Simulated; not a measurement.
Geometry optimisation, DFT PBEsol, scalar-relativistic, plane waves, PAW.

Input file:

```yaml
crystal:
  lattice:
    - [7.573114, 0.0, 0.0]
    - [2.524371, 4.372339, 0.0]
    - [0.0, 0.0, 16.486426]
  atoms:
    - { symbol: H, position: [0.11111111, 0.16666667, 0.06065596] }
    - { symbol: H, position: [0.44444442, 0.16666667, 0.06065596] }
    - { symbol: H, position: [0.77777774, 0.16666667, 0.06065596] }
    - { symbol: H, position: [0.11111111, 0.6666667, 0.06065596] }
    - { symbol: H, position: [0.44444443, 0.6666667, 0.06065596] }
    - { symbol: H, position: [0.77777775, 0.6666667, 0.06065596] }
    - { symbol: C, position: [0.11111111, 0.16666667, 0.12737752] }
    - { symbol: C, position: [0.44444442, 0.16666667, 0.12737752] }
    - { symbol: C, position: [0.77777774, 0.16666667, 0.12737752] }
    - { symbol: C, position: [0.11111111, 0.6666667, 0.12737752] }
    - { symbol: C, position: [0.44444443, 0.6666667, 0.12737752] }
    - { symbol: C, position: [0.77777775, 0.6666667, 0.12737752] }
    - { symbol: C, position: [-0.1111111, 0.33333335, 0.15863263] }
    - { symbol: C, position: [0.22222222, 0.33333335, 0.15863263] }
    - { symbol: C, position: [0.55555553, 0.33333335, 0.15863263] }
    - { symbol: C, position: [-0.11111109, 0.83333337, 0.15863263] }
    - { symbol: C, position: [0.22222222, 0.83333337, 0.15863263] }
    - { symbol: C, position: [0.55555554, 0.83333337, 0.15863263] }
    - { symbol: C, position: [-0.1111111, 0.33333335, 0.25239797] }
    - { symbol: C, position: [0.22222222, 0.33333335, 0.25239797] }
    - { symbol: C, position: [0.55555553, 0.33333335, 0.25239797] }
    - { symbol: C, position: [-0.11111109, 0.83333337, 0.25239797] }
    - { symbol: C, position: [0.22222222, 0.83333337, 0.25239797] }
    - { symbol: C, position: [0.55555554, 0.83333337, 0.25239797] }
    - { symbol: C, position: [0.0, 0.0, 0.28365308] }
    - { symbol: C, position: [0.33333332, 0.0, 0.28365308] }
    - { symbol: C, position: [0.66666663, 0.0, 0.28365308] }
    - { symbol: C, position: [1.0e-08, 0.50000002, 0.28365308] }
    - { symbol: C, position: [0.33333332, 0.50000002, 0.28365308] }
    - { symbol: C, position: [0.66666664, 0.50000002, 0.28365308] }
    - { symbol: Cl, position: [0.33333332, 0.0, 0.39344037] }
    - { symbol: Cl, position: [0.66666663, 0.0, 0.39344037] }
    - { symbol: Cl, position: [1.0e-08, 0.50000002, 0.39344037] }
    - { symbol: Cl, position: [0.33333332, 0.50000002, 0.39344037] }
    - { symbol: Cl, position: [0.66666664, 0.50000002, 0.39344037] }
    - { symbol: F, position: [0.0, 0.25000001, 0.45652257], spin: 1.0 }
    - { symbol: F, position: [0.22222221, -0.33333335, 0.47835872] }
magnetization:
  spin_polarized: true
basis:
  ecutwfc: 420.0
kpoints:
  mp_grid: { grid: [2, 3, 1] }
hamiltonian:
  xc: pbesol
  pseudopotentials: { kind: paw, paw: { folder: soft_1 } }
scf:
  occupations: { method: gaussian, width: 0.02 }
  lower_state_search: "off"
relax:
  f_tol: 0.03
  max_steps: 60
  adjacent_minimum: "off"
  constraints:
    - { sites: [0, 1, 2, 3, 4, 5, 6, 7, 8, 9, 10, 11, 12, 13, 14, 15, 16, 17] }
```

Launched with:

```bash
$ dft run input.yaml --threads 4 --pin off --max-ram 10240MiB --backend cpu --events-out ev --progress --plain --runs-dir out
```

Task: Where does it end, and by what steps?

Result: The run converged. Limits of this set-up: coarse k mesh, thin slab, slab without dipole correction, no dispersion correction for a molecule that may bind weakly, PAW files made for another functional, a typed lattice constant that wasn't relaxed here. After 14 steps the energy has fallen by 4.180 eV; F36 moved furthest, 1.56 Å.

| step | energy less start (eV) | largest force component (eV/Å) | accepted |
| --- | --- | --- | --- |
| 0 | 0.0000 | 6.144 | yes |
| 1 | -2.1816 | 3.811 | yes |
| 2 | -3.2522 | 2.100 | yes |
| 3 | -3.6927 | 0.681 | yes |
| 4 | -3.8838 | 0.481 | yes |
| 5 | -3.9806 | 0.261 | yes |
| 6 | -4.0446 | 0.302 | yes |
| 7 | -4.1034 | 0.203 | yes |
| 8 | -4.1484 | 0.165 | yes |
| 9 | -4.1624 | 0.170 | yes |
| 10 | -4.1722 | 0.132 | yes |
| 11 | -4.1268 | 0.444 | no |
| 12 | -4.1784 | 0.049 | yes |
| 13 | -4.1792 | 0.045 | yes |
| 14 | -4.1797 | 0.023 | yes |

```xyz
37
Lattice="7.5731 0.0000 0.0000 2.5244 4.3723 0.0000 0.0000 0.0000 16.4864" Properties=species:S:1:pos:R:3
H 1.262 0.729 1.000
H 3.787 0.729 1.000
H 6.311 0.729 1.000
H 2.524 2.915 1.000
H 5.049 2.915 1.000
H 7.573 2.915 1.000
C 1.262 0.729 2.100
C 3.787 0.729 2.100
C 6.311 0.729 2.100
C 2.524 2.915 2.100
C 5.049 2.915 2.100
C 7.573 2.915 2.100
C 0.000 1.457 2.615
C 2.524 1.457 2.615
C 5.049 1.457 2.615
C 1.262 3.644 2.615
C 3.787 3.644 2.615
C 6.311 3.644 2.615
C 0.003 1.444 4.174
C 2.521 1.463 4.167
C 5.036 1.463 4.174
C 1.277 3.633 4.179
C 3.776 3.642 4.167
C 6.316 3.646 4.172
C 0.002 -0.006 4.560
C 2.526 0.007 4.644
C 5.069 0.003 4.659
C 1.257 2.169 4.665
C 3.771 2.192 4.656
C 6.304 2.186 4.651
Cl 2.528 0.061 6.419
Cl 5.213 0.017 6.440
Cl 1.114 2.082 6.608
Cl 3.686 2.403 6.576
Cl 6.326 2.210 6.449
F 0.315 2.368 8.374
F 1.416 -1.464 8.405
```

Whether the end is a true minimum wasn't checked by a vibrational analysis.

The run took 5.5 min on 4 threads of Arm Neoverse V1 (shared host), peak memory 1.6 GiB.
